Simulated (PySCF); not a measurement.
A survey of $^{17}$O NMR shifts

Averaged over atoms made equivalent by symmetry, fast rotation or ring inversion, single conformer, no solvent model, non-relativistic. Shieldings: GIAO PBE0/pcSseg-1; GFN2-xTB geometry; PySCF 2.14.0 with density-fitted response routines.

Shieldings were converted by a linear fit to measured shifts: $^{17}$O: δ = 266.70 − 0.911σ (rms 10.7 ppm, 155 shifts, 12.2 ppm with the 3 outliers that the fit left out vs liquid water, solution or neat liquid). A few per cent of atoms miss by over 2 rms, more outside the fitted compound classes.

Task: Give the $^{17}$O shifts of `C[P@](=O)(O)c1ccccn1`, `O=CC1=C(CCO)[SiH2][SiH2]1`, `C=[P@@]1(c2ccco2)C[C@H]1C`, `[H]/N=C\[SiH2]OC=O`, `CC(=O)CP1C=CCC=C1`, `C=C[C@@H]1C[C@H](C=O)C[SiH2]1`, `O=C(O)C1=C(C[SiH3])C[SiH2]1`.

Result: 
```
                                                          compound                 environment  δ (ppm)
[CH3:1][P@:2](=[O:3])([OH:4])[c:5]1[cH:6][cH:7][cH:8][cH:9][n:10]1              O3: P=O oxygen    125.5
[CH3:1][P@:2](=[O:3])([OH:4])[c:5]1[cH:6][cH:7][cH:8][cH:9][n:10]1   O4: oxygen bonded to P, H     62.2
   [O:1]=[CH:2][C:3]1=[C:4]([CH2:5][CH2:6][OH:7])[SiH2:8][SiH2:9]1         O1: aldehyde oxygen    606.3
   [O:1]=[CH:2][C:3]1=[C:4]([CH2:5][CH2:6][OH:7])[SiH2:8][SiH2:9]1          O7: alcohol oxygen      0.1
                                         C=[P@@]1(c2ccco2)C[C@H]1C        aromatic ring oxygen    257.2
                        [H]/[N:1]=[CH:2]\[SiH2:3][O:4][CH:5]=[O:6]         O6: carbonyl oxygen    389.0
                        [H]/[N:1]=[CH:2]\[SiH2:3][O:4][CH:5]=[O:6]  O4: oxygen bonded to C, Si    130.1
                                                 CC(=O)CP1C=CCC=C1               ketone oxygen    585.6
                                     C=C[C@@H]1C[C@H](C=O)C[SiH2]1             aldehyde oxygen    589.2
  [O:1]=[C:2]([OH:3])[C:4]1=[C:5]([CH2:6][SiH3:7])[CH2:8][SiH2:9]1         O1: carbonyl oxygen    343.1
  [O:1]=[C:2]([OH:3])[C:4]1=[C:5]([CH2:6][SiH3:7])[CH2:8][SiH2:9]1    O3: acid hydroxyl oxygen    157.0
```

In solution the two oxygens of a carboxylic acid give one averaged line by proton exchange, and hydrogen bonding shields acid and N–H amide carbonyl oxygens by tens of ppm; neither is in these numbers.

Timing: 7 timed runs behind this (PBE0/pcSseg-1 NMR shielding; inputs of 11 to 21 atoms) took 14 s to 2.1 min of wall time each (median 91 s), on one thread of various Arm Neoverse and Intel Xeon processors (where recorded). Some hosts were shared, so the times are rough.
